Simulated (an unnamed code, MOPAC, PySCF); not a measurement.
Dimer: GeH4 (SMILES [GeH4]) (first 5 atoms) with CH4S (SMILES CS); geometry from B3LYP-D3(BJ)/def2-TZVP, rigid monomers moved along the line of their centres of mass till Ge1···S7 is 4.30 Å.
(charge 0, multiplicity 1):
| atom | x (Å) | y (Å) | z (Å) |
|---|---|---|---|
| Ge | 0.0000 | 0.1343 | 0.1620 |
| H | -1.5239 | 0.2853 | 0.2258 |
| H | 0.4184 | -1.2362 | 0.7158 |
| H | 0.6810 | 1.2449 | 0.9731 |
| H | 0.4596 | 0.2324 | -1.3049 |
| C | 1.0332 | -0.3598 | 4.5487 |
| S | -0.7778 | -0.2874 | 4.3657 |
| H | 1.5032 | -0.7590 | 3.6523 |
| H | 1.3642 | 0.6676 | 4.6902 |
| H | 1.3185 | -0.9454 | 5.4199 |
| H | -0.9789 | -1.6020 | 4.1797 |

Monomers are frozen at their geometry in the pair; levels with a basis set take the counterpoise correction. Rows marked so take none.

Cores are frozen in the correlated methods. Filled d and f shells under p-block atoms count as core. CBS: X⁻³ extrapolation of the correlation energy, Hartree–Fock from the larger set. Rows in 6-31G*, LANL2DZ carry no dispersion term and start afresh at each structure (6-31G* with six Cartesian d functions); the Pople sets are all-electron and without relativity. LANL2DZ brings its own core potentials from Na on. The state reached by PM7 isn't checked; PM7 holds dispersion and hydrogen-bond terms.

Programs: unnamed code (Gaussian basis) for Hartree–Fock, density functionals and correlated methods; MOPAC for PM7 (differences of heats of formation); PySCF for 6-31G* rows, LANL2DZ rows, the dispersion terms. Each number belongs to the level named beside it.

| level | interaction energy (kcal/mol) |
|---|---|
| PM7 | -0.99 |
| PBE/def2-TZVPPD | -0.70 |
| B3LYP/6-31G* | 0.12 |
| B3LYP/LANL2DZ (no counterpoise) | -0.28 |
| B3LYP-D4/def2-TZVPPD | -1.48 |
| PBE0-D3(BJ)/def2-TZVPPD | [?] |
| MP2/CBS(def2-SVPD, def2-TZVPPD) | -1.37 |
| CCSD(T)/def2-SVPD | [?] |
| MP2/CBS(def2-SVPD, def2-TZVPPD) + ΔCCSD(T)/def2-SVPD | -1.33 |

**Question.** Complete the blanks.

**Answer.** 
- PBE0-D3(BJ)/def2-TZVPPD, interaction energy (kcal/mol): -1.63
- CCSD(T)/def2-SVPD, interaction energy (kcal/mol): -1.23

The unnamed code is a first-principles code.
